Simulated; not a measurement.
Consider the formal exchange of groups at a B–Si bond: `[GaH2][BH][SiH2]I` + `BC` → `CB[BH][GaH2]` + `[SiH3]I`.

Gas-phase electronic energies from the program, PBE0-D4/def2-TZVP geometries. CCSD(T)/CBS adds triple-zeta CCSD(T) − MP2 to the extrapolated MP2 energy (def2 sets, frozen cores). This one scheme is used for every species. DFT in def2-TZVPP. Elements past krypton have def2 core potentials. For Ga, I outer-core shells are correlated without core-valence functions, which leaves a few kJ/mol of doubt a bond. Scalar relativity is left out up to krypton. One conformer a species, not always the lowest. Close contacts that the SMILES don't draw, and that count in the energies: I···B 2.59 Å in `[GaH2][BH][SiH2]I`.

```
         level  ΔE (kcal/mol)
    r2SCAN0-D4           -1.9
MP2/def2-QZVPP            2.3
```

(1) What does CCSD(T)/CBS give? (Best estimate.)

Largest T1 diagnostic among the species: 0.014.

Results:

(1) Computed: +0.2 kcal/mol. The listed levels differ from it by -2.1, 2.1 kcal/mol.

The D4 term adds +2.4 kcal/mol with B3LYP and +1.2 kcal/mol with PBE0; it sums over pairs of atoms, weighted by their polarisabilities, and B3LYP, whose exchange is more repulsive, gets the larger term. In def2-TZVPP, CCSD(T) changes the Hartree–Fock value by +9.9 kcal/mol (the triples alone add +2.0 kcal/mol) and MP2 changes it by +12.3 kcal/mol.

CCSD(T)/CBS has its own doubt, a few kJ/mol and more with outer-core shells, so smaller differences from it don't rank the levels.

B3LYP here is the variant with VWN-RPA as its local correlation; programs differ in this.

Wall-clock times of runs on species here (5 to 11 atoms): PBE0-D4/def2-TZVPP single point (4 runs), 1.3 to 4 s each on 2 to 4 threads; CCSD(T)/def2-QZVPP single point, 6.5 s on one NVIDIA H100 GPU, with 2 threads; PBE0-D4/def2-TZVP relaxation (4 runs), 9.5 to 78 s each on 2 to 4 threads; PBE0-D4/def2-TZVP vibrational analysis (4 runs), 38 s to 2.9 min each on 2 to 4 threads. They ran on Arm Neoverse V1 or Arm Neoverse V2 (where recorded). Some hosts and some GPUs were shared with other jobs. The program was a development build.
